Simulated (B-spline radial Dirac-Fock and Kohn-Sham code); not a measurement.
ΔSCF core binding energies without Breit or QED terms, calculated with a radial atomic solver.

A sound run for nobelium as No³⁺, [Rn] 5f13: The ground state converged in 11 iterations, with total energy -36739.25350 Ha, virial ratio 1.76628 and highest orbital energy -43.94 eV. ΔSCF binding energies: K (1s) 150303.6 eV, L3 (2p3/2) 21971.5 eV, M5 (3d5/2) 4792.2 eV.

A second run, with one unsound setting: The ground state had not converged after 88 iterations, with total energy -36739.25275 Ha, virial ratio 1.76635 and highest orbital energy -43.68 eV. ΔSCF binding energies: K (1s) 150303.7 eV, L3 (2p3/2) 21971.6 eV, M5 (3d5/2) 4792.3 eV (not all states converged, so these are not final).

```
iter   energy (Ha)        error
   1   -36732.33537532  5.55e+00
   2   -36737.75393674  3.27e-01
   3   -36737.89039828  3.11e-01
   4   -36738.01482938  2.97e-01
   5   -36738.12823135  2.84e-01
   6   -36738.23152930  2.71e-01
   7   -36738.32557722  2.59e-01
   8   -36738.41116278  2.48e-01
   9   -36738.48901188  2.36e-01
  17   -36738.90317940  1.72e-01
  25   -36739.09286401  1.31e-01
  33   -36739.17894086  1.00e-01
  41   -36739.21815880  7.62e-02
  49   -36739.23630284  5.77e-02
  57   -36739.24489362  4.37e-02
  65   -36739.24907296  3.30e-02
  73   -36739.25116372  2.49e-02
  81   -36739.25223793  1.88e-02
  88   -36739.25275072  1.47e-02
```

Problem. Which fault fits the second run best?
A. nuclear radius in wrong units
B. mesh too coarse
C. damping too heavy
D. speed of light below Z

Solution. C. The input had damp = 0.97; ndamp = 100: damp is so close to 1 that the orbitals hardly move in each step.
